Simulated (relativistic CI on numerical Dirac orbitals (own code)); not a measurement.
## Bk⁴¹⁺: sensitivity of the levels to the model

Base calculation: Dirac-Coulomb-Breit CI, orbitals from a KLI potential per configuration, QED by a radiative potential, unscaled Slater integrals.

CI space (outside the closed core [Ar] 3d10): 4s²4p⁶4d¹⁰4f¹⁰, 4s²4p⁶4d⁹4f¹¹, 4s²4p⁶4d¹⁰4f⁹5s, 4s²4p⁶4d⁸4f¹², 4s²4p⁶4d¹⁰4f⁸5s², 4s²4p⁵4d¹⁰4f¹¹, 4s4p⁶4d¹⁰4f¹¹, 4s²4p⁴4d¹⁰4f¹², 4s²4p⁵4d⁹4f¹², 4p⁶4d¹⁰4f¹², 4s4p⁶4d⁹4f¹². Levels of other configurations are missing.

Variants: (1) valence Slater integrals scaled by 0.9; (2) configuration mixing switched off. Shifts of the energy above 4s²4p⁶4d¹⁰4f¹⁰ ⁵I8, in cm⁻¹, for the lowest level and the first level of each name with at least 55 % of one term (blank where a level changes its place among those of its configuration and J or its character, or is not in the variant):

```tsv
Level	Base	Δ(1)	Δ(2)
4s²4p⁶4d¹⁰4f¹⁰ ⁵I8	0	0	0
4s²4p⁶4d¹⁰4f¹⁰ ⁵I7	123269	+1373	-147
4s²4p⁶4d¹⁰4f¹⁰ ³L9	189221	-6257	-1351
4s²4p⁶4d¹⁰4f¹⁰ ³P0	212198	-15932	+10157
4s²4p⁶4d¹⁰4f¹⁰ ³M10	214823	-8759	-2301
4s²4p⁶4d¹⁰4f¹⁰ ³F2	275358	-11743	
4s²4p⁶4d¹⁰4f¹⁰ ⁵F2	311041	-3586	+4233
4s²4p⁶4d¹⁰4f¹⁰ ³M9	337336	-7423	-1990
```

At this charge energies of transitions that change n are usually good to better than 1 %, and those within a shell (Δn = 0) to a few per cent.

Ionisation energy from the two ground configurations alone: base 1952.57 eV. The NIST ASD value (theoretical) is 1890 eV. The gap of more than 2 % comes from missing correlation, or from a tabulated value that is itself an estimate.

LS names give the leading component of a level, which can be under half, so a name can repeat, a term be missing and a line seem to break the LS rules.

Time and hardware: 3 timed runs behind this needed 1.2 s of wall time each, on one thread (processor not recorded).
